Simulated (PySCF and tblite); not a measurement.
The numbers below are computed, except where a source is named.
System: C₃H₈O₃SSi, numbered as in [CH3:1][S@@:2](=[O:3])[CH2:4][C:5](=[O:6])[O:7][SiH3:8].

Motion: rotation about the C5–O7 bond (torsion C4–C5–O7–Si8 from 165° to 398°, rising). GFN2-xTB gives an electronic barrier of 5.3 kcal/mol and a reaction energy of 0.8 kcal/mol.

Task: What does BHandHLYP/pcSseg-1 + D3(BJ) give on GFN2-xTB geometries?

Result: A barrier of 9.1 kcal/mol, 3.8 above the tight-binding barrier (from unrounded values), a reaction energy of 2.2 kcal/mol and, with GFN2-xTB thermal terms, ΔG‡(298 K) = 8.9 kcal/mol and k = 1.8×10⁶ s⁻¹ (1 equivalent path).

Programs: tblite and PySCF.

Cost: the run behind this (16 atoms in its input) needed 78 s of wall time on one thread of Arm Neoverse V2, with a peak memory of 0.91 GiB. The host was shared with other jobs, which can slow a run.
